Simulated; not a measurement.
Values are calculated unless marked as measured or tabulated.
Species: the rutherfordium ion Rf2+. Configuration: [Rn] 5f13.5 6d0.5 7s2 (fractional occupations, a model configuration).

Code: a radial shooting solver on a logarithmic mesh with Libxc functionals. Model: Dirac Kohn-Sham, PBEsol, spin-unpolarised, spherical densities, point nucleus; open shells are shared between the two j in proportion to 2j + 1.

Energy parts (eV):
total: -1054956.01
kinetic: 1415581.17
electron-nucleus: -2837233.03
Hartree: 382942.09
exchange-correlation: -16246.24

Orbitals (lengths in bohr, moments of r in powers of bohr; <r^-3> diverges for s and p1/2; r(max) is where P^2 peaks):
orbital     occ.  eigenvalue (eV)    r(max)      <r^2>  <r^-3>       <r^4>  small-component weight
1s1/2          2        -157758.2  0.006310  0.0001799       -   9.762e-08                1.72e-01
2s1/2          2        -30967.08   0.03964   0.002596       -  0.00001236                4.16e-02
2p1/2          2        -29946.49   0.02710   0.001734       -   6.783e-06                4.18e-02
2p3/2          4        -22739.77   0.03777   0.002889   55680  0.00001647                3.32e-02
3s1/2          2        -8125.082    0.1131    0.01697       -   0.0004412                1.45e-02
3p1/2          2        -7667.256    0.1038    0.01505       -   0.0003660                1.45e-02
3p3/2          4        -5953.887    0.1247    0.02106   14590   0.0006952                1.19e-02
3d3/2          4        -5277.308   0.09488    0.01555    2630   0.0004258                1.18e-02
3d5/2          6        -4960.013    0.1002    0.01710    1863   0.0005054                1.12e-02
4s1/2          2        -2229.521    0.2505    0.07697       -    0.008477                5.51e-03
4p1/2          2        -2017.385    0.2456    0.07569       -    0.008387                5.40e-03
4p3/2          4        -1544.006    0.2846     0.1008    4118     0.01471                4.42e-03
4d3/2          4        -1222.786    0.2709    0.09717   715.2     0.01440                4.19e-03
4d5/2          6        -1141.160    0.2814     0.1046   490.3     0.01661                3.98e-03
4f5/2          6        -717.8647    0.2329    0.09261   129.6     0.01471                3.63e-03
4f7/2          8        -694.6680    0.2373    0.09597   119.0     0.01573                3.54e-03
5s1/2          2        -545.0585    0.5054     0.3082       -      0.1324                1.98e-03
5p1/2          2        -455.8427    0.5142     0.3262       -      0.1507                1.86e-03
5p3/2          4        -328.6145    0.5905     0.4347    1098      0.2683                1.48e-03
5d3/2          4        -201.5000    0.6195     0.5135   166.3      0.3932                1.25e-03
5d5/2          6        -182.9613    0.6427     0.5564   111.5      0.4628                1.16e-03
6s1/2          2         -98.2017     1.044      1.435       -       2.943                5.03e-04
6p1/2          2         -70.2899     1.120      1.740       -       4.458                4.14e-04
6p3/2          4         -48.9126     1.331      2.532   171.1       9.550                2.83e-04
5f5/2    5.78571         -40.3264    0.7337     0.9997   17.89       1.914                7.05e-04
5f7/2    7.71429         -37.2718    0.7492      1.062   15.95       2.192                6.71e-04
7s1/2          2         -20.8608     2.509      8.621       -       106.7                8.35e-05
6d3/2        0.2         -19.9657     1.729      5.135   13.45       43.57                1.35e-04
6d5/2        0.3         -18.5215     1.829      5.738   8.519       54.22                1.20e-04

The highest occupied level is 6d5/2 at -18.521 eV. Summed over all electrons, <r^2> = 62.23 bohr^2, which gives a Langevin (diamagnetic) susceptibility term of -49.3 x 10^-6 cm^3/mol. The density falls to 0.001 e/bohr^3 at r = 4.25 bohr.

Cost: the calculation behind this took 0.22 s on one thread (processor not recorded).
